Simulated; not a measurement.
Reactions of `[NH2][Al]([F])[PH2]`.

Calculated with an electronic-structure code (gas phase, PBE0-D4/def2-TZVP geometries, no zero-point term in ΔE). CCSD(T)/CBS is the MP2 limit (def2-TZVPP, def2-QZVPP) plus CCSD(T) − MP2 in def2-TZVPP, frozen cores. This one scheme is used for every species, atoms too. DFT in def2-TZVPP. No spin–orbit coupling; open shells (•) take unrestricted orbitals. Spin–orbit coupling would lower the free atoms: a little for Al, F. Bonds to Br are less sure, by a few kJ/mol each and by 10 to 20 or more in all where they break to atoms, as the def2 sets lack core-valence functions. Scalar relativity is left out up to krypton. One conformer a species, not always the lowest.

```tsv
reaction	B2PLYP (kcal/mol)	CCSD(T)/CBS(def2) (kcal/mol)
`[NH2][Al]([F])[PH2]` → Al• + F• + 4 H• + N• + P•	626.2	635.2
`[NH2][Al]([F])[PH2]` + CH₃SH → `C[S][Al]([NH2])[F]` + PH₃	-13.1	-12.9
`[NH2][Al]([F])[PH2]` + H₂ → `[F][AlH][PH2]` + NH₃	17.9	18.4
`[NH2][Al]([F])[PH2]` + `N[SiH3]` → `[NH2][Al]([F])[NH][SiH3]` + PH₃	-13.0	-12.7
`[NH2][Al]([F])[PH2]` + `O[SiH3]` → `[NH2][Al]([F])[O][SiH3]` + PH₃	-27.8	-26.4
`[NH2][Al]([F])[PH2]` + NH₃ → `[NH2][Al]([NH2])[F]` + PH₃	-9.9	-8.7
`[NH2][Al]([F])[PH2]` + HCl → `[NH2][Al]([F])[Cl]` + PH₃	-28.0	-26.9
`[NH2][Al]([F])[PH2]` + HBr → `[NH2][Al]([F])[Br]` + PH₃	-27.5	-27.0
```

Largest T1 diagnostic: 0.018, for Al•.

Wall times of runs on species here (2 to 11 atoms): PBE0-D4/def2-TZVPP single point (16 runs), 0.05 to 4.1 s each; PBE0-D4/def2-TZVP vibrational analysis (14 runs), 0.15 s to 2.6 min each. They ran on 2 to 4 threads of various AMD EPYC, Arm Neoverse and Intel Xeon processors (where recorded). Some hosts were shared with other jobs. The program was a development build.
